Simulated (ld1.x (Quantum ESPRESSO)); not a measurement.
**actinium (Ac): ultrasoft pseudisation with PBEsol, scalar-relativistic reference atom.**

ld1.x (Quantum ESPRESSO) 7.5 input, shortened:

```
&input
   title='Ac', zed=89., rel=1, dft='PBESOL', iswitch=3,
   config='[Rn] 5f-2 6d1 7s2 7p0'
 /
 &inputp
   pseudotype=3, tm=.true., lloc=-2, rcloc=2.20,
   nlcc=.true., rcore=1.30,
   which_augfun='PSQ', rmatch_augfun_nc=.true.
 /
7
6S  1  0   2.00   0.00  2.30  2.80  0.0
7S  2  0   2.00   0.00  2.30  2.80  0.0
6P  2  1   6.00   0.00  2.90  3.50  0.0
7P  3  1   0.00   0.00  2.90  3.50  0.0
6D  3  2   1.00   0.00  3.55  4.70  0.0
6D  3  2   0.00   0.15  3.55  4.70  0.0
5F  4  3  -2.00  -0.05  3.40  4.75  0.0
 &test
   configts(1)='6s2 6p6 6d1 7s2 7p0'
 /
```

Calculated quality:

```
Configuration tests                       : test run stopped at test 5 of 7 (negative rho), 1 before it not solved; not counted: 6s2 6p6 6d0 7s0 7p0 (solver errors, printed error -383 eV)
Lowest eigenvalue of the overlap operator : -0.59 (d channel); it is negative, so in a basis up to 400 Ry S is not positive definite and the file is unfit for use
Density cutoff estimated by the generator : 66 Ry
```

The ghost test of this file was not conclusive. Its overlap operator is not positive definite in a basis up to 400 Ry (lowest eigenvalue p -0.06, d -0.59), so the file is unfit for use: the generalised eigenproblem breaks down once the basis is large enough, and its test numbers describe a broken file.

Generation and tests took about 2.3 s on one core of a shared server CPU.
